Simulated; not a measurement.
Isolated molecules relaxed with PBE0-D4/def2-TZVP; ΔE leaves out vibrations. CCSD(T)/CBS adds triple-zeta CCSD(T) − MP2 to the extrapolated MP2 energy (def2 sets, frozen cores). Functionals use def2-TZVPP. def2 core potentials past Kr. For Sn outer-core shells are correlated without core-valence functions, which leaves a few kJ/mol of doubt a bond.

Consider the formal exchange of groups at the Sn–C bond: `[CH3][SnH]([CH3])[SiH3]` + `C1=NCCO1` → `[CH3][SnH2][SiH3]` + `CC1=NCCO1`.

```
             level  ΔE (kcal/mol)
            PBE-D4           -1.5
               PBE           -1.6
            r2SCAN           -2.1
    MP2/def2-TZVPP            0.1
SCS-MP2/def2-TZVPP           -0.4
   CCSD/def2-TZVPP           -1.2
     HF/def2-QZVPP           -3.9
     MP2/CBS(def2)            0.9
```

(1) What does CCSD(T)/CBS give? (An estimate is asked.)

Largest T1 diagnostic among the species: 0.014.

## Answers

(1) The program gave: 0.0 kcal/mol. The listed levels differ from it by -1.5, -1.6, -2.1, 0.1, -0.4, -1.2, -3.9, 0.9 kcal/mol.

In def2-TZVPP, CCSD(T) changes the Hartree–Fock value by +3.2 kcal/mol (the triples alone add +0.5 kcal/mol) and MP2 changes it by +4.1 kcal/mol. From PBE to PBE0 (25 % exact exchange), in def2-TZVPP and without D4, ΔE moves by −0.8 kcal/mol.

CCSD(T)/CBS has its own doubt, a few kJ/mol and more with outer-core shells, so smaller differences from it don't rank the levels.

Wall-clock times of runs on species here (10 to 14 atoms): PBE-D4/def2-TZVPP single point (4 runs), 1.9 to 3.6 s each on 2 to 4 threads, plus one NVIDIA H100 GPU for one of the runs; PBE0-D4/def2-TZVP vibrational analysis (3 runs), 2 to 3.5 min each on 2 to 4 threads. They ran on AMD EPYC 7R13 or Arm Neoverse V1 (where recorded). Some hosts and some GPUs were shared, and the program was a development build.
